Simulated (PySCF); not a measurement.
Two structures of CH5BFN, singlet, reached by relaxing down either side of one saddle point (PBE0-D4/def2-TZVP). Energies are electronic, without zero-point energy. PySCF 2.14 with density fitting (its default auxiliary sets; JK sets also for MP2 and CCSD(T)); basis: def2-TZVPP and def2-QZVPP; cores frozen in the correlated methods. Extrapolation: Hartree–Fock as exp(−7.88 √X), correlation as X^−2.97. First:

```xyz
9
angstrom
B -0.5266 -0.1403 -0.0234
C 0.3991 1.1225 0.0236
N -0.0666 -1.4587 -0.0067
H 0.9074 -1.6958 0.0378
F -1.8605 0.0394 -0.0847
H 1.4632 0.8856 0.0756
H 0.2324 1.7461 -0.8601
H 0.1464 1.7439 0.8881
H -0.6887 -2.2482 -0.0387
```

Second:

```
9
angstrom
B -1.8349 -0.5340 -0.0941
C 1.3955 0.8371 0.0793
N -1.6457 -1.7531 -0.0987
H 1.1284 -0.2197 0.0655
F -2.0368 0.7433 -0.0897
H 2.4789 0.9363 0.1389
H 1.0380 1.3168 -0.8316
H 0.9397 1.3183 0.9445
H -1.5126 -2.7334 -0.1038
```

Problem. Which bonds change from the first to the second?

Solution. CH₅BFN ([CH3][B]([NH2])[F]) → BNHF ([NH][B][F]) + CH₄; bonds formed: C2–H4; bonds broken: B1–C2, N3–H4.

Problem. Give the saddle point's structure and its height above each. (Judge from chemistry; the value comes from the calculation.)

Solution. Computed: 356.4 kJ/mol above the first and 161.2 kJ/mol above the second (CCSD(T) at an estimated basis limit (MP2 extrapolated from triple and quadruple zeta, plus CCSD(T) − MP2 in triple zeta)).
```xyz
9
angstrom
B -0.7811 -0.3136 -0.0422
C 0.6351 0.8415 0.0344
N -0.3139 -1.5575 -0.0184
H 0.6270 -0.4403 0.0346
F -1.8818 0.4281 -0.0998
H 1.7185 0.6710 0.0904
H 0.4511 1.4023 -0.8800
H 0.3570 1.4011 0.9255
H -0.8121 -2.4326 -0.0445
```

The T1 diagnostic stays at or below 0.014.

Labels in which every atom is bracketed show which atoms are joined, not bond orders.

For scale, one of the runs: CCSD(T)/def2-TZVPP, 194 basis functions, launched by `OMP_NUM_THREADS=4 python run.py`. Time: 2.8 min of wall clock on 4 CPU threads of an Intel Xeon; the host was shared. Peak host memory: 2.5 GiB.
